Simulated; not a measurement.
`C=[N][AlH][SiH3]` + PH₃ → `[SiH3][AlH][PH2]` + `C=N` at 298.15 K and 1 bar (ligand exchange at the Al–N bond).

Isolated molecules relaxed with PBE0-D4/def2-TZVP; ΔE leaves out vibrations. CBS: MP2 limit from def2 TZ/QZ plus the TZ coupled-cluster correction, frozen cores. This one scheme is used for every species. Each species was taken in one conformer, which may not be the lowest.

```json
{"species": "`C=[N][AlH][SiH3]`", "CCSD(T)/CBS energy (Eh)": "-627.43666", "H − E (kJ/mol)": "183.1", "S (J/(mol·K))": "357.6"}
{"species": "PH₃", "CCSD(T)/CBS energy (Eh)": "-342.72256", "H − E (kJ/mol)": "73.1", "S (J/(mol·K))": "210.2"}
{"species": "`[SiH3][AlH][PH2]`", "CCSD(T)/CBS energy (Eh)": "-875.62424", "H − E (kJ/mol)": "148.4", "S (J/(mol·K))": "356.3"}
{"species": "`C=N`", "CCSD(T)/CBS energy (Eh)": "-94.52360", "H − E (kJ/mol)": "115.3", "S (J/(mol·K))": "227.0"}
```

H − E and S are ideal-gas, rigid-rotor, harmonic terms from PBE0-D4/def2-TZVP, for one conformer and one mirror image of each species. 1 Eh = 2625.50 kJ/mol, R = 8.31446 J/(mol·K).

**Question.** By hand: ΔE, ΔH, ΔS and ΔG.

**Answer.** ΔE = (-875.62424) + (-94.52360) − (-627.43666) − (-342.72256) = 0.01138 Eh = 29.9 kJ/mol. Δ(H − E) = 148.4 + 115.3 − 183.1 − 73.1 = 7.5, so ΔH = 37.4 kJ/mol. ΔS = 356.3 + 227.0 − 357.6 − 210.2 = 15.5 J/(mol·K). ΔG = 37.4 − 298.15 × (15.5)/1000 = 32.8 kJ/mol.

**Question.** By hand: the equilibrium constant, and the temperature at which ΔG would vanish if ΔH and ΔS stayed fixed.

**Answer.** log₁₀ K = −ΔG/(RT ln 10) = -5.7. ΔG = 0 at ΔH/ΔS = 2413 K, though so small a ΔS makes that figure unsure.

ΔH outweighs TΔS. A doubt of 5 kJ/mol in ΔE shifts log₁₀ K by 0.9 here. Other conformers and mirror images would add mixing entropy, several J/(mol·K) or more a flexible species. Modes under 60 cm⁻¹, often nearly free rotors, make the harmonic entropy too high. These are equilibria of isolated gas molecules and say nothing of rates. Largest T1 diagnostic: 0.015 (customary marks: 0.02 for closed shells, 0.045 for open ones).

Wall times of runs on species here (4 to 10 atoms): PBE0-D4/def2-TZVP relaxation (4 runs), 2.5 s to 3.9 min each; PBE0-D4/def2-TZVP vibrational analysis (4 runs), 8.5 s to 2.1 min each. They ran on 2 threads of Arm Neoverse V1 or Intel Xeon 6975P-C (where recorded). Some hosts were shared, so the times are rough. The program was a development build.
